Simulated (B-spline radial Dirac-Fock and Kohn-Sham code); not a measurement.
## Form factor and incoherent scattering function of Tc

System: atomic technetium in the configuration [Kr] 4d7 (an excited configuration).

The computed values come from a radial finite-basis atomic code: Dirac-Fock densities. f₀ is the Fourier transform of the spherical electron density, S the Waller-Hartree incoherent function, and s = sin θ/λ. The electron scattering factor follows from the Mott-Bethe formula f_e = 0.023934 Å⁻¹·(Z − f₀)/s².

```tsv
s (Å⁻¹)	f₀	S	f_e (Å)
0	43.000	0.000	–
0.05	42.136	1.120	8.267
0.1	39.934	3.509	7.338
0.15	37.121	5.870	6.253
0.2	34.226	7.885	5.250
0.25	31.509	9.693	4.400
0.3	29.075	11.405	3.703
0.35	26.953	13.049	3.135
0.4	25.128	14.616	2.673
0.45	23.567	16.085	2.297
0.5	22.223	17.439	1.989
0.6	20.007	19.780	1.529
0.7	18.166	21.687	1.213
0.8	16.509	23.289	0.991
0.9	14.953	24.698	0.829
1	13.487	25.979	0.706
1.1	12.131	27.161	0.611
1.2	10.910	28.253	0.533
1.4	8.926	30.188	0.416
1.6	7.528	31.820	0.332
1.8	6.589	33.187	0.269
2	5.952	34.333	0.222
2.5	4.936	36.498	0.146
3	4.116	38.017	0.103
3.5	3.353	39.115	0.077
4	2.705	39.906	0.060
5	1.845	40.889	0.039
6	1.419	41.451	0.028
```

f₀ starts at the number of electrons, 43, and has fallen to half at s ≈ 0.53 Å⁻¹. The sum of ⟨r²⟩ over the electrons is 49.04 bohr². It fixes the forward electron scattering factor, f_e(0) = (a₀/3)Σ⟨r²⟩ = 8.650 Å.
